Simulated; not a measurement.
Results of a calculation; reference values are marked as such.
Species: Ac4+. Configuration: [Hg] 6p5.

Code: a radial shooting solver on a logarithmic mesh with Libxc functionals. Model: Dirac Kohn-Sham, LDA (Slater exchange, Perdew-Wang correlation), spin-unpolarised, spherical densities, finite nucleus; open shells are shared between the two j in proportion to 2j + 1; Fermi nuclear charge, rms radius 5.6697 fm.

Energy parts (hartree):
total: -25757.2955
kinetic: 30972.8861
electron-nucleus: -65867.9060
Hartree: 9573.7438
exchange-correlation: -436.0194

Orbitals (lengths in bohr, moments of r in powers of bohr; r(90%) holds 90 % of the orbital's charge):
| orbital | occ. | eigenvalue (hartree) | <r> | <r^4> | r(90%) |
|---|---|---|---|---|---|
| 1s1/2 | 2 | -3921.637 | 0.01434 | 2.342e-07 | 0.0265 |
| 2s1/2 | 2 | -724.3996 | 0.05949 | 0.00003230 | 0.0939 |
| 2p1/2 | 2 | -698.5871 | 0.04834 | 0.00001861 | 0.0815 |
| 2p3/2 | 4 | -579.2948 | 0.05816 | 0.00003337 | 0.0945 |
| 3s1/2 | 2 | -181.5778 | 0.1548 | 0.001153 | 0.228 |
| 3p1/2 | 2 | -169.6920 | 0.1456 | 0.0009816 | 0.220 |
| 3p3/2 | 4 | -142.4589 | 0.1633 | 0.001504 | 0.245 |
| 3d3/2 | 4 | -123.1065 | 0.1411 | 0.0009608 | 0.219 |
| 3d5/2 | 6 | -117.4823 | 0.1464 | 0.001088 | 0.226 |
| 4s1/2 | 2 | -46.04986 | 0.3379 | 0.02391 | 0.484 |
| 4p1/2 | 2 | -40.72706 | 0.3366 | 0.02453 | 0.488 |
| 4p3/2 | 4 | -33.74078 | 0.3727 | 0.03643 | 0.539 |
| 4d3/2 | 4 | -25.11377 | 0.3711 | 0.03916 | 0.551 |
| 4d5/2 | 6 | -23.81787 | 0.3821 | 0.04378 | 0.566 |
| 4f5/2 | 6 | -12.50032 | 0.3761 | 0.05054 | 0.587 |
| 4f7/2 | 8 | -12.17382 | 0.3816 | 0.05342 | 0.595 |
| 5s1/2 | 2 | -10.90087 | 0.7144 | 0.4592 | 1.01 |
| 5p1/2 | 2 | -8.88663 | 0.7469 | 0.5642 | 1.07 |
| 5p3/2 | 4 | -7.30589 | 0.8273 | 0.8492 | 1.18 |
| 5d3/2 | 4 | -4.35504 | 0.9422 | 1.551 | 1.38 |
| 5d5/2 | 6 | -4.12553 | 0.9715 | 1.754 | 1.42 |
| 6s1/2 | 2 | -2.72772 | 1.569 | 10.58 | 2.22 |
| 6p1/2 | 1.66667 | -2.14358 | 1.736 | 16.19 | 2.47 |
| 6p3/2 | 3.33333 | -1.86300 | 1.925 | 24.25 | 2.73 |

The highest occupied level is 6p3/2 at -50.695 eV. The density falls to 0.001 e/bohr^3 at r = 3.53 bohr. For comparison, the ionisation energy in NIST's Atomic Spectra Database is 55 eV (theoretical). In exact Kohn-Sham theory the highest level is minus the ionisation energy, but local and semilocal functionals leave it too shallow, through self-interaction and a potential that decays too fast; potentials with the right tail come closer. Summed over all electrons, <r^2> = 46.46 bohr^2, which gives a Langevin (diamagnetic) susceptibility term of -36.8 x 10^-6 cm^3/mol.

Beside tabulated values, note that spin-unpolarised runs miss the spin-polarisation part of the exchange energy of open shells.

Time and hardware: the run behind this needed 0.14 s on one thread (processor not recorded).
